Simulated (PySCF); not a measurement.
Family: para-carborane with X on both carbons. Gas-phase values, no solvent. Each species was relaxed from one start; no search for lower structures was made at this level.

Calculation: PBE0-D3(BJ)/def2-SVP (PySCF). Excitations are Tamm–Dancoff values on a coarser integration grid. The basis has no diffuse functions, so Rydberg states are missing or too high.

```json
[
 {"species": "X = H (1,12-H2-para-carborane)", "LUMO (eV)": "-0.10", "S1 excitation (TDA) (eV)": "7.75"},
 {"species": "X = (SH) (1,12-(SH)2-para-carborane)", "LUMO (eV)": "-0.62", "S1 excitation (TDA) (eV)": "[?]"},
 {"species": "X = (NH2)", "LUMO (eV)": "0.06", "S1 excitation (TDA) (eV)": "[?]"},
 {"species": "X = (ethynyl) (1,12-(ethynyl)2-para-carborane)", "LUMO (eV)": "-1.01", "S1 excitation (TDA) (eV)": "5.76"},
 {"species": "X = (CN) (1,12-(CN)2-para-carborane)", "LUMO (eV)": "-1.83", "S1 excitation (TDA) (eV)": "6.64"}
]
```

**Question.** Complete the blanks.

**Answer.** 
- X = (SH) (1,12-(SH)2-para-carborane), S1 excitation (TDA) (eV): 5.41
- X = (NH2), S1 excitation (TDA) (eV): 6.31
